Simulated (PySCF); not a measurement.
Screening by computed properties: pick the candidate that meets the target.

Each SMILES stands for a single optimised conformer of the isolated species, non-relativistic unless stated. Electronic properties by PySCF.

The conformers computed, where there is a choice (atom-mapped SMILES and torsion angles):
- `[CH3:1][NH:2][N:3]([SiH3:4])[c:5]1[cH:6][cH:7][cH:8][c:9]([F:10])[cH:11]1`: C1–N2–N3–Si4 -78°, N2–N3–C5–C6 11°
- `[CH2:1]=[CH:2][c:3]1[cH:4][c:5]([CH3:6])[n:7][n:8][c:9]1[CH3:10]`: C1–C2–C3–C4 31°
- `[CH2:1]=[CH:2][C:3](=[CH2:4])[C:5]([F:6])([F:7])[C:8]([F:9])([F:10])[F:11]`: C1–C2–C3–C4 -178°, C2–C3–C5–F6 -42°, C3–C5–C8–F9 175°
- `[F:1][CH2:2][C@@H:3]1[CH:4]=[CH:5][C@H:6]([CH2:7][Cl:8])[O:9]1`: F1–C2–C3–C4 47°, C5–C6–C7–Cl8 70°
- `[H]/[N:3]=[C:2](\[CH3:1])[CH2:4][c:5]1[cH:6][cH:7][cH:8][n:9][cH:10]1`: C1–C2–C4–C5 -69°, C2–C4–C5–C6 114°

Question: Wanted: dipole moment below 2.7 D (PBE0/pcSseg-1) and HOMO energy below -7 eV (PBE0/pcSseg-1), at GFN2-xTB geometries. Which candidate meets both?
A. `CNN([SiH3])c1cccc(F)c1`
B. `C(C(C(C(F)(F)F)(F)F)=C)=C`
C. `C/C(Cc1cccnc1)=N\[H]`
D. `FC[C@@H]1C=C[C@H](CCl)O1`
E. `C=Cc1cc(C)nnc1C`

Answer: B. Computed values:
| species | dipole moment | HOMO energy |
| --- | --- | --- |
| C(C(C(C(F)(F)F)(F)F)=C)=C | 2.39 D | -7.45 eV |
| FC[C@@H]1C=C[C@H](CCl)O1 | 2.94 D | -7.34 eV |
| CNN([SiH3])c1cccc(F)c1 | 3.48 D | -5.99 eV |
| C/C(Cc1cccnc1)=N\[H] | 3.75 D | -7.24 eV |
| C=Cc1cc(C)nnc1C | 4.26 D | -6.42 eV |

Cost: 5 timed runs behind this (PBE0/pcSseg-1 NMR shielding; inputs of 16 to 22 atoms) needed 25 s to 3.4 min of wall time each (median 1.8 min), on one thread of various AMD EPYC, Arm Neoverse and Intel Xeon processors (where recorded). Some hosts were shared with other jobs, which can slow a run.
